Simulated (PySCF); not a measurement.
# Correlation energy of Cs- (caesium, charge -1)

[Xe] 6s2, closed-shell 1S. All numbers are calculated (PySCF 2.14, the spin-free X2C one-electron Hamiltonian (Gaussian nucleus), in aug-cc-pVQZ-X2C). Frozen: [Xe]; 2 electrons correlated.

With two correlated electrons CCSD is exact within the correlated space (frozen core and kept virtual orbitals).

| level | correlation energy (mhartree) |
| --- | --- |
| CCSD | -18.76 |

Diagnostics: T1 = 0.057, D1 = 0.0809, largest double amplitude 0.102.

T1 exceeds 0.03, a sign that the reference determinant is poor.

Cost of the coupled-cluster step: roughly 7 core-seconds, for 2 correlated electrons.
